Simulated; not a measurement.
Reactions of `[SiH3]N=[CH][SnH3]`.

Isolated molecules relaxed with PBE0-D4/def2-TZVP; ΔE leaves out vibrations. CBS: MP2 limit from def2 TZ/QZ plus the TZ coupled-cluster correction, frozen cores. This one scheme is used for every species, atoms too. Double bonds are as drawn, so ΔE can hold a change between cis and trans. Open shells (•) are unrestricted, without spin–orbit coupling. Spin–orbit coupling would lower the free atoms: a little for C, Si; strongly for Sn. Elements past krypton have def2 core potentials. For Ge, Mg, Sn outer-core shells are correlated without core-valence functions, so the limit isn't a true one: a few kJ/mol of doubt a bond, and 10 to 20 or more in all where bonds break to atoms. Scalar relativity is left out up to krypton. One conformer a species, not always the lowest.

| reaction | MP2/CBS(def2) (eV) | CCSD(T)/CBS(def2) (eV) |
| --- | --- | --- |
| `[SiH3]/N=[CH]\[SnH3]` + `CC(N)N` → `CC(N)N[SiH3]` + `N=[CH][SnH3]` | -0.10 | -0.11 |
| `[SiH3]/N=[CH]\[SnH3]` + `C[O][Mg][OH]` → `C[O][Mg][O][SiH3]` + `N=[CH][SnH3]` | -0.91 | -0.95 |
| `[SiH3]/N=[CH]\[SnH3]` + H–F → `F/C=N/[SiH3]` + `[SnH4]` | 0.07 | 0.00 |
| `[SiH3]/N=[CH]\[SnH3]` + `NC(N)O` → `NC(O)N[SiH3]` + `N=[CH][SnH3]` | -0.11 | -0.13 |
| `[SiH3]/N=[CH]\[SnH3]` + `[CH2]1[NH][GeH2]1` → `[SiH3][GeH]1[CH2][NH]1` + `N=[CH][SnH3]` | 0.08 | 0.04 |
| `[SiH3]/N=[CH]\[SnH3]` + NH₃ → `N/C=N/[SiH3]` + `[SnH4]` | -0.43 | -0.40 |
| `[SiH3]/N=[CH]\[SnH3]` + `O/C=C/[SiH3]` → `O/C=C/[SiH2][SiH3]` + `N=[CH][SnH3]` | 0.49 | 0.40 |
| `[SiH3]/N=[CH]\[SnH3]` → `N=[CH][SnH3]` + `[SiH2]` | 3.04 | 2.79 |
| `[SiH3]/N=[CH]\[SnH3]` + `C[S][Mg][OH]` → `C[S][Mg][O][SiH3]` + `N=[CH][SnH3]` | -0.89 | -0.93 |
| `[SiH3]/N=[CH]\[SnH3]` → C• + 7 H• + N• + Si• + Sn• | 34.53 | 34.73 |

Largest T1 diagnostic: 0.015, for `[SiH3]/N=[CH]\[SnH3]`.

Wall times of runs on species here (2 to 15 atoms): PBE0-D4/def2-TZVP relaxation (20 runs), 0.76 to 84 s each on 2 to 4 threads, plus one NVIDIA H100 GPU for one of the runs; PBE0-D4/def2-TZVP vibrational analysis (16 runs), 0.9 s to 3.5 min each on 2 to 4 threads, plus one NVIDIA H100 GPU for one of the runs. They ran on various AMD EPYC, Arm Neoverse and Intel Xeon processors (where recorded). Some hosts and some GPUs were shared, so the times are rough. The program was a development build.
